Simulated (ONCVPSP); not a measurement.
**Logarithmic derivatives: At, ONCV**

* Element: At (Z = 85)
* Generator: ONCVPSP 4.0.1
* Type: optimised norm-conserving Vanderbilt (ONCV)
* Functional: PW91
* Relativity: scalar-relativistic
* Frozen core: [Kr] 4d10 4f14 5s2
* Valence charge: 23
* Reference configuration: 5p6 5d10 6s1 6p6
* Partial waves: 6s: rc 1.55 bohr, ncon 4, nbas 7, qcut 3.4 1/bohr, 2 projectors, debl 2.3 Ha; 5p+6p: rc 1.40 bohr, ncon 4, nbas 7, qcut 10.3 1/bohr, 2 projectors; 5d: rc 1.40 bohr, ncon 4, nbas 9, qcut 9.3 1/bohr, 2 projectors, debl 0.9 Ha
* Local potential: polynomial inside 1.15 bohr (lpopt 5, dvloc0 2 Ha)
* Core correction: polynomial model core, fcfact 0.3

In the d channel the program set the typed energies aside and used -1.514, 0.250 Ha.

The phase is arctan(r·R′/R) of the radial function R(r), unwrapped; energies in Ha, scanned from -6 to 5 Ha. A pole is an energy at which the radial function vanishes at the test radius. The pseudo phase is shifted by a multiple of π to meet the all-electron one at the reference energy, and phase errors are pseudo minus all-electron; the curves can meet again beyond the range given. Levels narrower than the energy grid can be missing from the lists of poles.

```
channel  radius (bohr)  reference energy (Ha)  poles, all-electron  poles, pseudo  unbroken range about the reference energy with phases within 0.05 rad  phase error 1 Ha above the reference energy (rad)
      s           1.57                  -0.75                 4.27    -3.11, 4.20                                                             above -2.7                                             +0.000
      p           1.42                  -0.27                -3.66          -3.66                                                        the whole range                                             -0.000
      d           1.42                  -1.51                 0.02           0.02                                                        the whole range                                             +0.000
```

Note: ghosts flagged at negative energy: s at -85.1 eV; no localised positive-energy state flagged. A true bound ghost makes a file unfit for plane-wave use.

Phases in the d channel:

| E (Ha) | all-electron | pseudo |
| --- | --- | --- |
| -5.96 | 1.240 | 1.240 |
| -5.40 | 1.200 | 1.200 |
| -4.84 | 1.145 | 1.145 |
| -4.28 | 1.059 | 1.059 |
| -3.72 | 0.910 | 0.910 |
| -3.16 | 0.602 | 0.602 |
| -2.60 | -0.083 | -0.083 |
| -2.04 | -0.858 | -0.858 |
| -1.48 | -1.235 | -1.235 |
| -0.92 | -1.414 | -1.414 |
| -0.36 | -1.519 | -1.519 |
| 0.20 | -1.592 | -1.592 |
| 0.76 | -1.651 | -1.651 |
| 1.32 | -1.705 | -1.705 |
| 1.88 | -1.762 | -1.762 |
| 2.44 | -1.827 | -1.827 |
| 3.00 | -1.911 | -1.911 |
| 3.56 | -2.034 | -2.036 |
| 4.12 | -2.241 | -2.245 |
| 4.68 | -2.628 | -2.640 |

Timing: the ONCVPSP run behind this took 3.9 s of wall time on one thread (processor not recorded).
